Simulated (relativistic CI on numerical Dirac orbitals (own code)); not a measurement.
## Calculated levels, Bk10+

Computed by Dirac-Coulomb-Breit CI, KLI orbitals optimised for each configuration, model QED, unscaled Slater integrals (own radial code, finite nucleus).

CI space (outside the closed core [Xe] 4f14 5d10 6s2): 5f5.6p2, 5f6.7s. The list is cut by size and lacks configurations that can hold low levels.

```tsv
No.	Configuration	Term	J	E (cm⁻¹)	%	Landé g
1	5f5(6H°).6p2(1S)	6H°	5/2	0.0	37	0.432
2	5f5(6H°).6p2(1S)	6H°	7/2	8556.0	35	0.866
3	5f5(6F°).6p2(1S)	6F°	5/2	14765.8	18	1.091
4	5f5(6F°).6p2(1S)	6F°	3/2	15505.9	31	0.943
5	5f5(6H°).6p2(1S)	6H°	9/2	15726.0	28	1.066
6	5f5(6F°).6p2(1S)	6F°	1/2	16677.2	42	-0.585
7	5f5(6H°).6p2(1S)	6H°	11/2	21283.8	22	1.163
8	5f5(6F°).6p2(1S)	6F°	7/2	22197.4	21	1.314
9	5f5(6H°).6p2(1S)	6H°	13/2	25421.6	20	1.190
10	5f5(4I°).6p2(1S)	4I°	15/2	26213.2	14	1.082
11	5f5(6F°).6p2(1S)	6F°	9/2	28586.5	21	1.371
12	5f5(6F°).6p2(1S)	6F°	5/2	30608.2	14	1.005
13	5f5(6F°).6p2(1S)	6F°	11/2	33937.7	26	1.335
14	5f5(4M°).6p2(1S)	4M°	15/2	34062.2	19	1.079
15	5f5(4F°).6p2(1S)	4F°	3/2	34864.8	33	0.569
16	5f5(4I°).6p2(1S)	4I°	9/2	36043.5	32	0.845
17	5f5(4L°).6p2(1S)	4L°	13/2	36413.3	25	0.955
18	5f5(4K°).6p2(1S)	4K°	11/2	36622.6	25	0.961
19	5f5(4P°).6p2(1S)	4P°	5/2	36843.3	14	1.388
20	5f5(4G°).6p2(1S)	4G°	7/2	40084.3	18	1.034
21	5f5(4M°).6p2(1S)	4M°	17/2	41633.2	23	1.008
22	5f5(2P°).6p2(3P)	4D°	1/2	42063.4	37	0.400
23	5f5(6P°).6p2(1S)	6P°	3/2	42126.9	27	2.069
24	5f5(4G°).6p2(1S)	4G°	9/2	46375.0	16	1.063
25	5f5(4L°).6p2(1S)	4L°	15/2	46502.9	20	1.003
26	5f5(2G°).6p2(3P)	4H°	7/2	46621.2	27	0.856
27	5f5(4I°).6p2(1S)	4I°	9/2	48029.1	18	1.028
28	5f5(4M°).6p2(1S)	4M°	19/2	48112.1	20	1.062
29	5f5.6p2	4G°	5/2	48492.1	19	0.875
30	5f5(4H°).6p2(1S)	4H°	11/2	48839.9	15	1.108
31	5f5(4K°).6p2(1S)	4K°	13/2	49621.0	21	0.947
32	5f5(4M°).6p2(1S)	4M°	21/2	50966.9	28	1.083
33	5f5.6p2	4I°	15/2	51140.3	14	1.091
34	5f5(6P°).6p2(1S)	6P°	7/2	51144.4	22	1.543
35	5f5(4D°).6p2(1S)	4D°	5/2	51994.3	12	1.394
36	5f5(4L°).6p2(1S)	4L°	17/2	52093.6	17	1.023
37	5f5(4I°).6p2(1S)	4I°	11/2	52851.8	21	0.951
38	5f5(4I°).6p2(1S)	4I°	13/2	52877.3	18	1.090
39	5f5(4D°).6p2(1S)	4D°	3/2	54073.4	18	1.312
40	5f5(4I°).6p2(1S)	4I°	13/2	54424.6	12	1.062
41	5f5(4G°).6p2(1S)	4G°	9/2	55341.5	13	1.077
42	5f5(4G°).6p2(1S)	4G°	7/2	55924.7	21	1.015
43	5f5(4G°).6p2(1S)	4G°	5/2	56417.6	29	0.847
44	5f5(2I°).6p2(1S)	2I°	11/2	56922.5	13	1.060
45	5f5(4F°).6p2(1S)	4F°	7/2	57478.1	12	1.140
```

Energies count from the lowest computed level; ° marks odd parity. Percentages are summed over parent terms; the parents shown are those of the largest component, closed shells are left out there.

The mean weight of the leading LS term, summed over parents, in these 45 levels is 22 %, and that of the leading jj configuration (from the same eigenvectors) 57 %, so jj coupling describes them better and the LS labels are nominal.

At this charge energies of transitions that change n are usually good to better than 1 %, and those within a shell (Δn = 0) to a few per cent. Terms inside the open d or f shell come out 10 to 20 % too wide with unscaled integrals. Levels and lines within the n = 5 or 6 shells can be off by up to 10 % or somewhat more, and those that change n by about 2 %, since core polarisation is missing.

LS names give the leading component of a level, which can be under half, so a name can repeat, a term be missing and a line seem to break the LS rules.

Time and hardware: the run behind this needed 3.8 s on one thread (processor not recorded).
